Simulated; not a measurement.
The einsteinium ion Es3+ is in [Rn] 5f10. Method: scalar-relativistic Kohn-Sham, PBE, spin-polarised, spherical densities, finite nucleus; Fermi nuclear charge, rms radius of each element as measured or else 0.836 A^(1/3) + 0.57 fm; computed with a radial shooting solver on a logarithmic mesh with Libxc functionals. Open shells are filled with parallel spins first. One electron is removed from 6s, 5f, 6p, 5d in turn, with full relaxation. Which removal costs least, and what does each cost?

Answer. 5f 40.435 eV; 6p 57.681 eV; 6s 92.868 eV; 5d 169.58 eV. The 5f electron leaves first.

Cost: 5 timed runs behind this took 0.43 to 0.44 s of wall time each (median 0.44 s), on one thread (processor not recorded).
